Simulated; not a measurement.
Results of a calculation; reference values are marked as such.
Successive ionisation energies (eV) of one element, from differences of total energies of ions in their ground configurations, starting at charge 88: 14790.1, 15241.2, 15425.7, 30999, 31484, 31971, 32459, 39506, 40147, 41001, 41470, 162155, 164420. Code: a radial shooting solver on a logarithmic mesh with Libxc functionals. Model: Dirac Kohn-Sham, relativistic LDA (MacDonald-Vosko exchange, VWN5 correlation), spin-unpolarised, spherical densities, finite nucleus; open shells fill j = l - 1/2 first; Fermi nuclear charge, rms radius 5.89 fm (estimated from 0.836 A^(1/3) + 0.57 fm). Which element is it?

Answer. Mendelevium (Z = 101). The first species listed is Md88+ in [Ne] 3s2 3p1, the last Md100+ in 1s1.

Timing: 13 timed runs behind this took 0.01 to 0.04 s of wall time each (median 0.03 s), on one thread (processor not recorded).
